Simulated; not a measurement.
Program: an electronic-structure code.

Input:

```yaml
crystal:
  periodic: [false, false, false]
  atoms:
    - { symbol: "N", position_ang: [-0.663175, 1.000506, -1.24408] }
    - { symbol: Ge, position_ang: [0.594522, -0.051445, -0.394095] }
    - { symbol: C, position_ang: [0.041864, -0.73683, 1.389883] }
    - { symbol: S, position_ang: [0.170491, -2.289547, 1.846486] }
    - { symbol: H, position_ang: [-1.557872, 0.549358, -1.428001] }
    - { symbol: H, position_ang: [-0.837357, 1.905822, -0.810883] }
    - { symbol: H, position_ang: [0.880424, -1.273192, -1.281678] }
    - { symbol: H, position_ang: [1.835636, 0.847669, -0.195283] }
    - { symbol: H, position_ang: [-0.376131, 0.001259, 2.100451] }
basis:
  gaussian: { orbitals: def2-SVP }
hamiltonian:
  xc: b3lyp
neb:
  order_check: false
  images: 9
  f_tol: 0.05
  max_iterations: 8
  final_atoms:
    - { symbol: "N", position_ang: [-0.57346741, 1.15374979, -1.12399532] }
    - { symbol: Ge, position_ang: [0.56773878, -0.14049023, -0.45830116] }
    - { symbol: C, position_ang: [-0.02445467, -0.90530489, 1.27844904] }
    - { symbol: S, position_ang: [0.72015375, -0.63518212, 2.696231] }
    - { symbol: H, position_ang: [-1.48894841, 0.81175996, -1.41254872] }
    - { symbol: H, position_ang: [-0.70794253, 1.95684398, -0.51106816] }
    - { symbol: H, position_ang: [0.59137396, -1.26925479, -1.5135115] }
    - { symbol: H, position_ang: [1.94304633, 0.50838547, -0.23502353] }
    - { symbol: H, position_ang: [-0.93909779, -1.52690717, 1.26256836] }
  initial_path:
    images:
      - { positions_ang: [[-0.663175, 1.000506, -1.24408], [0.594522, -0.051445, -0.394095], [0.041864, -0.73683, 1.389883], [0.170491, -2.289547, 1.846486], [-1.557872, 0.549358, -1.428001], [-0.837357, 1.905822, -0.810883], [0.880424, -1.273192, -1.281678], [1.835636, 0.847669, -0.195283], [-0.376131, 0.001259, 2.100451]] }
      - { positions_ang: [[-0.63230826, 1.02187785, -1.2455364], [0.61403298, -0.05090192, -0.43062231], [0.03246155, -0.75184949, 1.31948326], [0.31446751, -2.18134049, 1.83190428], [-1.53505172, 0.56072379, -1.42395338], [-0.81859412, 1.89900199, -0.75172775], [0.72404613, -1.26692172, -1.07709742], [1.87977976, 0.8236971, -0.21425065], [-0.49043182, -0.1006871, 1.97460037]] }
      - { positions_ang: [[-0.60144153, 1.0432497, -1.2469928], [0.63354396, -0.05035884, -0.46714961], [0.02305909, -0.76686898, 1.24908351], [0.45844402, -2.07313398, 1.81732256], [-1.51223145, 0.57208959, -1.41990576], [-0.79983124, 1.89218197, -0.6925725], [0.56766826, -1.26065144, -0.87251684], [1.92392353, 0.79972519, -0.2332183], [-0.60473263, -0.2026332, 1.84874974]] }
      - { positions_ang: [[-0.57057479, 1.06462155, -1.2484492], [0.65305494, -0.04981576, -0.50367692], [0.01365664, -0.78188847, 1.17868377], [0.60242053, -1.96492747, 1.80274084], [-1.48941117, 0.58345538, -1.41585814], [-0.78106837, 1.88536196, -0.63341725], [0.41129039, -1.25438116, -0.66793625], [1.96806729, 0.77575329, -0.25218595], [-0.71903345, -0.30457931, 1.72289911]] }
      - { positions_ang: [[-0.53970806, 1.0859934, -1.2499056], [0.67256592, -0.04927269, -0.54020423], [0.00425418, -0.79690796, 1.10828403], [0.74639703, -1.85672096, 1.78815912], [-1.46659089, 0.59482117, -1.41181052], [-0.76230549, 1.87854194, -0.574262], [0.25491252, -1.24811087, -0.46335567], [2.01221106, 0.75178138, -0.2711536], [-0.83333427, -0.40652541, 1.59704847]] }
      - { positions_ang: [[-0.50884132, 1.10736525, -1.25136201], [0.6920769, -0.04872961, -0.57673153], [-0.00514827, -0.81192745, 1.03788429], [0.89037354, -1.74851446, 1.77357741], [-1.44377062, 0.60618696, -1.4077629], [-0.74354261, 1.87172193, -0.51510675], [0.09853464, -1.24184059, -0.25877509], [2.05635482, 0.72780948, -0.29012125], [-0.94763509, -0.50847151, 1.47119784]] }
      - { positions_ang: [[-0.52176654, 1.11664216, -1.22588867], [0.66720927, -0.06708173, -0.55304546], [-0.00900955, -0.83060294, 1.08599724], [0.85632958, -1.52584799, 1.95810812], [-1.45280617, 0.64730156, -1.40872006], [-0.73642259, 1.88874634, -0.51429903], [0.19710251, -1.24732343, -0.50972237], [2.03369312, 0.68392468, -0.27910171], [-0.94592763, -0.71215864, 1.42947195]] }
      - { positions_ang: [[-0.53469176, 1.12591907, -1.20041533], [0.64234165, -0.08543385, -0.52935938], [-0.01287083, -0.84927843, 1.13411019], [0.82228562, -1.30318152, 2.14263884], [-1.46184173, 0.68841616, -1.40967723], [-0.72930258, 1.90577075, -0.51349132], [0.29567037, -1.25280627, -0.76066965], [2.01103142, 0.64003988, -0.26808216], [-0.94422017, -0.91584578, 1.38774605]] }
      - { positions_ang: [[-0.54761698, 1.13519597, -1.17494199], [0.61747403, -0.10378598, -0.50567331], [-0.01673211, -0.86795392, 1.18222314], [0.78824166, -1.08051506, 2.32716956], [-1.47087729, 0.72953076, -1.41063439], [-0.72218256, 1.92279516, -0.5126836], [0.39423824, -1.25828911, -1.01161694], [1.98836973, 0.59615507, -0.25706262], [-0.94251271, -1.11953291, 1.34602015]] }
      - { positions_ang: [[-0.56054219, 1.14447288, -1.14946865], [0.5926064, -0.1221381, -0.48198724], [-0.02059339, -0.8866294, 1.23033609], [0.75419771, -0.85784859, 2.51170028], [-1.47991285, 0.77064536, -1.41159156], [-0.71506255, 1.93981957, -0.51187588], [0.4928061, -1.26377195, -1.26256422], [1.96570803, 0.55227027, -0.24604308], [-0.94080525, -1.32322004, 1.30429425]] }
      - { positions_ang: [[-0.57346741, 1.15374979, -1.12399532], [0.56773878, -0.14049023, -0.45830116], [-0.02445467, -0.90530489, 1.27844904], [0.72015375, -0.63518212, 2.696231], [-1.48894841, 0.81175996, -1.41254872], [-0.70794253, 1.95684398, -0.51106816], [0.59137396, -1.26925479, -1.5135115], [1.94304633, 0.50838547, -0.23502353], [-0.93909779, -1.52690717, 1.26256836]] }
  spring: -5.0
```

Run as:

```bash
$ dft run input.yaml --threads 2 --pin off --max-ram 3072MiB --backend cpu --events-out ev --progress --plain --runs-dir out
```

Problem. What does the program answer?

Solution. The program refused the input.

```
Error: invalid value for `neb.spring`: must be finite and > 0; got -5 eV/Å²
```

Timing: the B3LYP/def2-SVP path search behind this (9 atoms in its input) lasted 0.03 s of wall time on 2 threads of Arm Neoverse V2. The host was shared, so the time is rough. The program was a development build.
